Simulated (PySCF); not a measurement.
# Substituent effects on chemical shifts

Parent skeleton `[N:1]#[C:2][CH:3]1[CH2:4][SiH2:5][CH2:6]1`; one hydrogen on atom 5 is replaced by X. Hydrogens on one atom are averaged.

Theoretical values (PySCF): σ from GIAO-PBE0/pcSseg-1, GFN2-xTB geometry. One conformer, no solvent model, rapidly exchanging positions averaged, relativity neglected.

δ = σ(ref) − σ, references computed at the same level: NH3 for 15N; 13C, 29Si, 1H against TMS.

Parent (X = H): N1 299.1, C2 129.0, C3 20.2, C4/C6 17.2, Si5 -37.5, H(C3) 3.07, H(C4)/H(C6) 1.94, H(Si5) 4.80 ppm. Effects are Δδ = δ(X) − δ(H), positive for deshielding.

(1) Give Δδ (ppm) for X = vinyl, OiPr, CF3, cPr, NHCHO, CONH2, SSiH3, N(SiH3)2, COOH.

(2) Which position responds most, and to which substituents?

Answers

(1) 
```
       X                                SMILES    N1    C2    C3  C4/C6    Si5  H(C3)  H(C4)/H(C6)  H(Si5)
   vinyl              C=C[Si@H]1C[C@@H](C#N)C1  -1.0  +1.3  -0.7   +5.6  +18.1  +0.08        -0.03   +0.27
    OiPr           CC(C)O[Si@H]1C[C@@H](C#N)C1  -4.7  +0.2  -6.8  +13.1  +23.4  -0.66        +0.05   +0.56
     CF3          N#C[C@H]1C[Si@H](C(F)(F)F)C1  +3.7  -0.3  -0.1   +3.8  +28.9  +0.07        +0.21   +0.47
     cPr             N#C[C@H]1C[Si@H](C2CC2)C1  -1.3  +0.6  -1.5   +1.6  +33.4  -0.22        -0.19   +0.56
   NHCHO             N#C[C@H]1C[Si@@H](NC=O)C1  -3.2  +0.3  -3.6  +10.1   +9.1  -0.33        +0.07   +0.66
   CONH2            N#C[C@H]1C[Si@H](C(N)=O)C1  +1.4  +0.6  +0.3   +2.4  +14.4  +0.10        +0.06   +0.48
   SSiH3           N#C[C@H]1C[Si@H](S[SiH3])C1  +1.0  +0.5  -1.6   +9.9  +48.7  +0.06        +0.13   +0.97
N(SiH3)2  N#C[C@H]1C[Si@@H](N([SiH3])[SiH3])C1  -3.5  +0.1  -5.7  +10.9  +26.4  -0.42        +0.06   +0.56
    COOH            N#C[C@H]1C[Si@H](C(=O)O)C1  +3.0  +0.3  +0.4   +2.9  +18.1  +0.17        +0.12   +0.48
```

(2) Si5: from +9.1 ppm with NHCHO to +48.7 ppm with SSiH3.

Experimental scales use liquid or dissolved standards, which lie at an offset from isolated NH3 (liquid NH3: subtract about 20 ppm). Unscaled 15N shifts of sp2 nitrogen come out 20 to 40 ppm too high even then.

Cost: 10 timed runs behind this (PBE0/pcSseg-1 NMR shielding; inputs of 13 to 23 atoms) took 25 s to 2 min of wall time each (median 60 s), on one thread of various Arm Neoverse and Intel Xeon processors. The hosts were shared with other jobs, which can slow a run.
